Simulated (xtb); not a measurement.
The xtb input:
```
$ xtb mol.xyz --gfn 2 --uhf 1 --opt vtight --json

# file mol.xyz
5

O      1.59676293    -0.23502611     0.19715990
Si     0.09300681     0.03763240     0.00820628
F     -0.41503933     1.46039293    -0.32789230
F     -0.76379105    -0.43561611     1.29719820
F     -0.51675530    -0.89672353    -1.21023039
```

Q: Estimate the total energy at the end of the optimisation that GFN2-xTB (xtb) returns for this input.

A: -20.0909 Eh

Q: What dipole moment does GFN2-xTB give?

A: 0.16 D
